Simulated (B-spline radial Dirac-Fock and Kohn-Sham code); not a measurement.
The free einsteinium atom: differential elastic cross section for electrons at 753 eV

These are calculated numbers from a B-spline atomic structure program; the model is relativistic (Dirac) partial waves in the static field of the Dirac-Fock atom with Furness-McCarthy exchange, without polarisation or absorption potentials.

The run's input, task.json:

```json
{"items": [{
  "Z": 99,
  "q": 0,
  "cfg": [[1, 0, 2], [2, 0, 2], [2, 1, 6], [3, 0, 2], [3, 1, 6], [3, 2, 10], [4, 0, 2], [4, 1, 6], [4, 2, 10], [4, 3, 14], [5, 0, 2], [5, 1, 6], [5, 2, 10], [5, 3, 11], [6, 0, 2], [6, 1, 6], [7, 0, 2]],
  "A": 252,
  "rrms": 5.8505,
  "do": "elastic",
  "energies": [[753.0, 0]],
  "theta": [0, 10, 20, 30, 40, 50, 60, 70, 80, 90, 100, 110, 120, 130, 140, 150, 160, 170, 180]
}]}
```

Launch: `python xray2_run.py task.json out`

```
θ (°)  dσ/dΩ (a₀²/sr)  Sherman function
    0             246             0.000
   10            23.5             0.005
   20            3.66             0.008
   30            1.05            -0.057
   40           0.424            -0.054
   50           0.606             0.111
   60           0.431             0.198
   70          0.0485             0.421
   80           0.123            -0.321
   90           0.441            -0.088
  100           0.384            -0.022
  110          0.0744            -0.038
  120          0.0748            -0.352
  130           0.332            -0.131
  140           0.311            -0.105
  150          0.0360            -0.218
  160           0.140             0.059
  170           0.748             0.011
  180            1.12             0.000
```

Question: What integrated cross sections go with this distribution?

Answer: The total elastic cross section is 13.9 a₀², the first transport cross section 3.31 a₀² and the second, weighted with (3/2) sin²θ, 3.93 a₀². The mean deflection is ⟨1 − cos θ⟩ = 0.239, and 11 % of the collisions scatter beyond 90°.

On this grid of angles the cross section has minima near 40°, 70°, 110°, 150°, from interference among the few low partial waves with large phase shifts.
